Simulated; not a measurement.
`CCB(C)O` + `O[SiH3]` → `CCB(O)O[SiH3]` + CH₄  (ligand exchange at a B–C bond)

Program: an electronic-structure code. Geometries: PBE0-D4/def2-TZVP. ΔE: electronic, gas phase. CCSD(T)/CBS is the MP2 limit (def2-TZVPP, def2-QZVPP) plus CCSD(T) − MP2 in def2-TZVPP, frozen cores. This one scheme is used for every species. Functionals use def2-TZVPP. B3LYP here is the variant with VWN-RPA as its local correlation; programs differ in this. Each species was taken in one conformer, which may not be the lowest.

`CCB(C)O`:

Cartesian coordinates in Å:
```
C -0.998 -1.076 1.287
C -0.789 0.093 0.334
B 0.579 0.131 -0.455
C 0.969 1.334 -1.385
O 1.484 -0.881 -0.339
H -0.961 -2.037 0.763
H -1.966 -1.032 1.790
H -0.234 -1.098 2.072
H -1.595 0.119 -0.412
H -0.897 1.045 0.870
H 1.770 1.084 -2.084
H 1.328 2.163 -0.763
H 0.115 1.724 -1.945
H 1.196 -1.570 0.267
```

`O[SiH3]`:

Z-matrix (Å, degrees):
```
Si
O 1 1.648
H 1 1.489 2 111.7
H 1 1.489 2 111.7 3 120.9
H 1 1.481 2 105.9 3 -119.6
H 2 0.957 1 117.9 3 -60.5
```

`CCB(O)O[SiH3]`:

Cartesian coordinates in Å:
```
C 1.791 1.101 -0.996
C 0.427 0.701 -0.448
B 0.354 -0.711 0.241
O 1.467 -1.489 0.314
O -0.809 -1.203 0.783
Si -2.333 -0.590 0.901
H 2.137 0.388 -1.747
H 2.543 1.119 -0.205
H 1.766 2.090 -1.459
H 0.075 1.449 0.276
H -0.325 0.726 -1.248
H 1.290 -2.324 0.757
H -2.328 0.679 1.675
H -3.156 -1.601 1.606
H -2.900 -0.334 -0.448
```

CH₄:

```xyz
5

C     0.000    0.000    0.000
H    -0.467   -0.017   -0.984
H     1.014   -0.392   -0.073
H    -0.579   -0.616    0.688
H     0.032    1.025    0.369
```

Is it downhill or uphill in electronic energy at CCSD(T)/CBS, and by how much? (Estimate.)

The calculation gave: Downhill: ΔE = -32.7 kcal/mol.

What do these levels give: PBE-D4, PBE0-D4, B2PLYP, PBE, r2SCAN, B3LYP, HF/def2-TZVPP, MP2/def2-TZVPP, SCS-MP2/def2-TZVPP, HF/def2-QZVPP, SCS-MP2/def2-QZVPP, MP2/CBS(def2)? (Estimate.)

The program gave: PBE-D4 -31.1, PBE0-D4 -32.0, B2PLYP -33.4, PBE -30.4, r2SCAN -32.9, B3LYP -33.0, HF/def2-TZVPP -36.1, MP2/def2-TZVPP -33.1, SCS-MP2/def2-TZVPP -33.5, HF/def2-QZVPP -36.2, SCS-MP2/def2-QZVPP -33.3, MP2/CBS(def2) -32.6 kcal/mol.

Largest T1 diagnostic among the species: 0.012.

The D4 term adds −1.1 kcal/mol with B3LYP and −0.7 kcal/mol with PBE0; it sums over pairs of atoms, weighted by their polarisabilities, and B3LYP, whose exchange is more repulsive, gets the larger term. In def2-TZVPP, CCSD(T) changes the Hartree–Fock value by +3.0 kcal/mol (the triples alone add +0.2 kcal/mol) and MP2 changes it by +3.0 kcal/mol.

Wall-clock times of runs on species here (5 to 15 atoms): PBE-D4/def2-TZVPP single point (4 runs), 0.3 to 23 s each on 2 to 4 threads, plus one NVIDIA H100 GPU for one of the runs; CCSD(T)/def2-QZVPP single point, 4.8 s on 2 threads; PBE0-D4/def2-TZVP vibrational analysis (3 runs), 1.7 s to 3.1 min each on 2 to 4 threads; CCSD(T)/def2-TZVPP single point (4 runs), 0.55 s to 4.1 min each on 2 to 4 threads, plus one NVIDIA H100 GPU for one of the runs. They ran on AMD EPYC 7R13 or Arm Neoverse V2 (where recorded). Some hosts and some GPUs were shared, so the times are rough. The program was a development build.
